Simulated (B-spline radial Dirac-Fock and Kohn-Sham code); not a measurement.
# Scattering functions of Ds⁸⁰⁺

System: the Ds⁸⁰⁺ ion, [Ar] 3d10 4s2 (predicted ground configuration).

Method: Dirac-Fock orbitals of the configuration average with a finite nucleus. Computed with a radial finite-basis atomic code. f₀ is the Fourier transform of the spherical electron density, S the Waller-Hartree incoherent function, and s = sin θ/λ.

```tsv
s (Å⁻¹)	f₀	S
0	30.000	0.000
0.05	29.993	0.008
0.1	29.972	0.031
0.15	29.938	0.070
0.2	29.890	0.124
0.25	29.828	0.193
0.3	29.752	0.276
0.35	29.664	0.373
0.4	29.562	0.484
0.45	29.448	0.608
0.5	29.321	0.743
0.6	29.031	1.048
0.7	28.694	1.393
0.8	28.314	1.771
0.9	27.894	2.176
1	27.438	2.602
1.1	26.949	3.043
1.2	26.430	3.494
1.4	25.321	4.412
1.6	24.142	5.331
1.8	22.921	6.239
2	21.683	7.129
2.5	18.652	9.270
3	15.885	11.263
3.5	13.489	13.061
4	11.486	14.647
5	8.563	17.334
6	6.789	19.567
```

f₀ starts at the number of electrons, 30, and has fallen to half at s ≈ 3.18 Å⁻¹. The sum of ⟨r²⟩ over the electrons is 0.3759 bohr².
